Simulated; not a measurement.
Ag I, configuration [Kr] 4d10 5s1 (the NIST ground configuration).

Calculated with a radial shooting solver on a logarithmic mesh with Libxc functionals: Dirac Kohn-Sham, revPBE, spin-unpolarised, spherical densities, finite nucleus; Fermi nuclear charge, rms radius 4.5454 fm.

Energy parts (hartree):
| part | energy |
|---|---|
| total | -5317.35502 |
| kinetic | 5564.55791 |
| electron-nucleus | -12895.15670 |
| Hartree | 2162.91488 |
| exchange-correlation | -149.67112 |

Orbitals (lengths in bohr, moments of r in powers of bohr; r(max) is where P^2 peaks):
| orbital | occ. | eigenvalue (hartree) | <r^2> | <r> | r(max) | <1/r> |
|---|---|---|---|---|---|---|
| 1s1/2 | 2 | -930.3202 | 0.001308 | 0.03111 | 0.02015 | 49.44 |
| 2s1/2 | 2 | -136.9402 | 0.02140 | 0.1345 | 0.1141 | 11.39 |
| 2p1/2 | 2 | -127.2460 | 0.01600 | 0.1141 | 0.08820 | 11.37 |
| 2p3/2 | 4 | -120.8035 | 0.01732 | 0.1192 | 0.09245 | 10.68 |
| 3s1/2 | 2 | -25.10608 | 0.1552 | 0.3682 | 0.3328 | 3.984 |
| 3p1/2 | 2 | -21.25102 | 0.1507 | 0.3600 | 0.3193 | 3.889 |
| 3p3/2 | 4 | -20.11392 | 0.1597 | 0.3708 | 0.3291 | 3.722 |
| 3d3/2 | 4 | -13.29495 | 0.1409 | 0.3437 | 0.2722 | 3.558 |
| 3d5/2 | 6 | -13.06597 | 0.1436 | 0.3472 | 0.2751 | 3.514 |
| 4s1/2 | 2 | -3.48847 | 0.9440 | 0.9124 | 0.8231 | 1.519 |
| 4p1/2 | 2 | -2.27750 | 1.102 | 0.9800 | 0.8605 | 1.395 |
| 4p3/2 | 4 | -2.09114 | 1.175 | 1.012 | 0.8854 | 1.342 |
| 4d3/2 | 4 | -0.28366 | 2.442 | 1.401 | 1.030 | 0.9798 |
| 4d5/2 | 6 | -0.26321 | 2.543 | 1.427 | 1.042 | 0.9628 |
| 5s1/2 | 1 | -0.15759 | 11.89 | 3.184 | 2.501 | 0.4051 |

The highest occupied level is 5s1/2 at -4.288 eV. For comparison, the ionisation energy in NIST's Atomic Spectra Database is 7.576 eV (measured). In exact Kohn-Sham theory the highest level is minus the ionisation energy, but local and semilocal functionals leave it too shallow, through self-interaction and a potential that decays too fast; potentials with the right tail come closer. The electron density at the nucleus is 1.458e+05 e/bohr^3. Summed over all electrons, <r^2> = 48.53 bohr^2, which gives a Langevin (diamagnetic) susceptibility term of -38.4 x 10^-6 cm^3/mol.

Beside tabulated values, note that spin-unpolarised runs miss the spin-polarisation part of the exchange energy of open shells.

Time and hardware: the calculation behind this took 0.12 s (wall time) on one thread (processor not recorded).
